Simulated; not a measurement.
Reactions of C₆H₈ (`C=C(C)C#CC`).

Gas-phase electronic energies from the program, PBE0-D4/def2-TZVP geometries. CBS: MP2 limit from def2 TZ/QZ plus the TZ coupled-cluster correction, frozen cores. This one scheme is used for every species. For Ge outer-core shells are correlated without core-valence functions, which leaves a few kJ/mol of doubt a bond. Scalar relativity is left out up to krypton. One conformer a species, not always the lowest.

(1) Order these by ΔE at CCSD(T)/CBS, lowest first. (Best estimate.)
A. `C=C(C)C#CC` + CH₃OH → `CC#COC` + `C=CC`
B. `C=C(C)C#CC` + NH₃ → CH₃NH₂ + `C#CC(=C)C`
C. `C=C(C)C#CC` + `CS[Si]S` → `CS[Si]SC` + `C#CC(=C)C`
D. `C=C(C)C#CC` + `[SH][GeH3]` → `CC#C[S][GeH3]` + `C=CC`

Largest T1 diagnostic: 0.015, for `CS[Si]SC`.

Answers

(1) D (+32.0 kJ/mol), C (+55.7 kJ/mol), B (+64.6 kJ/mol), A (+88.5 kJ/mol).

Wall times of runs on species here: PBE0-D4/def2-TZVP vibrational analysis (6 runs), 7.5 s to 4.1 min each. They ran on 2 threads of AMD EPYC 7R13 or Intel Xeon Platinum 8259CL (where recorded). Some shared hosts; development build.
